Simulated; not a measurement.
Ga4+, configuration [Ar] 3d9. Calculated with a radial shooting solver on a logarithmic mesh with Libxc functionals: scalar-relativistic Kohn-Sham, r2SCAN, spin-polarised, spherical densities, finite nucleus; open shells are filled with parallel spins first; meta-GGA in the generalised Kohn-Sham scheme; Fermi nuclear charge, rms radius 3.9973 fm.

Radial electron density D(r) = 4 pi r^2 rho(r):

| r (bohr) | D(r) (e/bohr) | spin D(r) |
|---|---|---|
| 0.002097 | 1.156 | -0.0000116 |
| 0.002403 | 1.478 | -0.0000148 |
| 0.002731 | 1.859 | -0.0000186 |
| 0.003104 | 2.331 | -0.0000233 |
| 0.003528 | 2.913 | -0.0000291 |
| 0.004042 | 3.678 | -0.0000367 |
| 0.004593 | 4.561 | -0.0000455 |
| 0.005221 | 5.630 | -0.0000561 |
| 0.005934 | 6.912 | -0.0000688 |
| 0.006798 | 8.539 | -0.0000849 |
| 0.007726 | 10.35 | -0.000103 |
| 0.008781 | 12.44 | -0.000123 |
| 0.009981 | 14.82 | -0.000147 |
| 0.01143 | 17.66 | -0.000174 |
| 0.013 | 20.58 | -0.000202 |
| 0.01477 | 23.68 | -0.000232 |
| 0.01679 | 26.85 | -0.000262 |
| 0.01923 | 30.14 | -0.000293 |
| 0.02186 | 32.97 | -0.000318 |
| 0.02484 | 35.34 | -0.000337 |
| 0.02824 | 37.05 | -0.000345 |
| 0.03209 | 37.92 | -0.000335 |
| 0.03677 | 37.83 | -0.000286 |
| 0.04179 | 36.83 | -0.000174 |
| 0.0475 | 35.16 | 0.0000653 |
| 0.05398 | 33.20 | 0.000550 |
| 0.06185 | 31.37 | 0.00159 |
| 0.07029 | 30.50 | 0.00351 |
| 0.07989 | 30.91 | 0.00706 |
| 0.0908 | 32.79 | 0.0135 |
| 0.104 | 36.10 | 0.0256 |
| 0.1182 | 39.70 | 0.0449 |
| 0.1344 | 42.69 | 0.0757 |
| 0.1527 | 43.95 | 0.123 |
| 0.175 | 42.58 | 0.196 |
| 0.1989 | 38.68 | 0.293 |
| 0.226 | 33.10 | 0.421 |
| 0.2569 | 27.30 | 0.580 |
| 0.2943 | 22.68 | 0.777 |
| 0.3345 | 20.89 | 0.971 |
| 0.3802 | 21.61 | 1.16 |
| 0.4321 | 23.83 | 1.31 |
| 0.4911 | 25.92 | 1.39 |
| 0.5626 | 26.42 | 1.37 |
| 0.6395 | 24.64 | 1.27 |
| 0.7268 | 20.99 | 1.10 |
| 0.826 | 16.32 | 0.891 |
| 0.9464 | 11.34 | 0.658 |
| 1.076 | 7.357 | 0.458 |
| 1.222 | 4.389 | 0.292 |
| 1.389 | 2.409 | 0.170 |
| 1.592 | 1.159 | 0.0845 |
| 1.809 | 0.5282 | 0.0384 |
| 2.056 | 0.2155 | 0.0150 |
| 2.337 | 0.07694 | 0.00490 |
| 2.677 | 0.02159 | 0.00118 |
| 3.043 | 0.005361 | 0.000234 |
| 3.459 | 0.001064 | 0.0000327 |
| 3.931 | 0.0001630 | 0.00000263 |

D(r) has 3 maxima, at r = 0.0339, 0.154, 0.541 bohr, and minima at 0.0720, 0.343 bohr, inside which lie 2.08, 10.94 electrons.

Time and hardware: the calculation behind this took 0.19 s on one thread of Intel Xeon Platinum 8488C. The host was shared with other jobs.
